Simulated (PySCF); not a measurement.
The PySCF input, for B(H)(OEt)(NMe2) with one C–H bond (C12–H15) stretched to 1.4 times its length:
```python
from pyscf import gto, scf, mcscf
import numpy

mol = gto.M(
    atom='''
B     0.04354515   -0.25725732    0.57126355
H     0.53169097   -1.06345959    1.28286789
O    -0.50407890   -0.59029486   -0.63222227
C    -0.43189816   -1.89443902   -1.14644955
C     0.82152809   -2.08842259   -1.99660914
H    -0.43983311   -2.63146939   -0.33208394
H    -1.32690634   -2.04462455   -1.76247607
H     1.70813965   -1.94579897   -1.38309519
H     0.83609712   -3.09004176   -2.41840046
H     0.83938812   -1.36147605   -2.80487294
N     0.00028850    1.08189111    0.96715064
C    -0.57782901    2.12257376    0.14885759
C     0.50839707    1.57374296    2.22346468
H    -1.41509970    2.60216010    0.66724468
H     0.46643823    3.19829940   -0.17401576
H    -0.93569833    1.67998462   -0.77564665
H     1.28635661    2.32751019    2.05720394
H    -0.29256628    2.03757828    2.81031260
H     0.93205304    0.75336515    2.79653674
''',
    basis='sto-3g',
    verbose=4,
)

mf = scf.RHF(mol)
mf.kernel()
mc = mcscf.CASSCF(mf, 4, 2)
mc.kernel()
occ = numpy.linalg.eigvalsh(mc.fcisolver.make_rdm1(mc.ci, mc.ncas, mc.nelecas))[::-1]
ss = mc.fcisolver.spin_square(mc.ci, mc.ncas, mc.nelecas)[0]
print('natural occupations', occ.round(4), ' <S^2>', round(ss, 4))
```

### Question
Estimate the natural occupations of the active orbitals that CASSCF(2,4)/STO-3G (PySCF) returns for this input.

### Answer
1.91, 0.09, 0.00, 0.00

### Question
What SCF-reference Mulliken (on the basis functions themselves) charges in atom order does CASSCF(2,4)/STO-3G give?

### Answer
B1 0.43, H2 -0.10, O3 -0.34, C4 0.04, C5 -0.19, H6 0.06, H7 0.06, H8 0.06, H9 0.06, H10 0.07, N11 -0.37, C12 -0.01, C13 -0.07, H14 0.06, H15 -0.02, H16 0.08, H17 0.06, H18 0.06, H19 0.07

### Question
Predict the number of basis functions from CASSCF(2,4)/STO-3G.

### Answer
47

### Question
Estimate the SCF-reference HOMO-LUMO gap that CASSCF(2,4)/STO-3G returns for this input.

### Answer
16.99 eV

### Question
Give the nuclear repulsion energy at the level CASSCF(2,4)/STO-3G.

### Answer
305.6891 Eh
